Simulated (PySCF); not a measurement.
# 19F chemical shifts

No solvent model, rapidly exchanging positions averaged, one computed conformer, no relativistic terms. Geometry from GFN2-xTB; shieldings: GIAO PBE0/pcSseg-1; PySCF 2.14.0 with density-fitted response routines.

Shieldings were converted by a linear fit to measured shifts: 19F: δ = 146.13 − 0.903σ +14.6 on sp3 carbon (rms 6.0 ppm, 223 shifts, 7.0 ppm with the 5 outliers that the fit left out vs CFCl3, solution or neat liquid). A few per cent of atoms miss by over 2 rms, more outside the fitted compound classes.

(1) Give the 19F shifts of `CO[Si@@H]1CC[C@@H]1F`.

(2) Match the shifts -110.3, -155.7, -196.8 ppm to `FCO[C@@H]1CC[SiH2]1`, `C#C/C(F)=C\CC`, `CO[Si@@H]1CC[C@H]1F`.

Answers

(1) 
```tsv
compound	environment	δ (ppm)
CO[Si@@H]1CC[C@@H]1F	fluorine on an sp3 carbon	-200.9
```

(2) -110.3: C#C/C(F)=C\CC (vinylic fluorine); -155.7: FCO[C@@H]1CC[SiH2]1 (fluorine on an sp3 carbon); -196.8: CO[Si@@H]1CC[C@H]1F (fluorine on an sp3 carbon).

Time and hardware: 4 timed runs behind this (PBE0/pcSseg-1 NMR shielding; inputs of 14 to 16 atoms) took 25 to 64 s of wall time each, on one thread of various Arm Neoverse and Intel Xeon processors. The hosts were shared, so the times are rough.
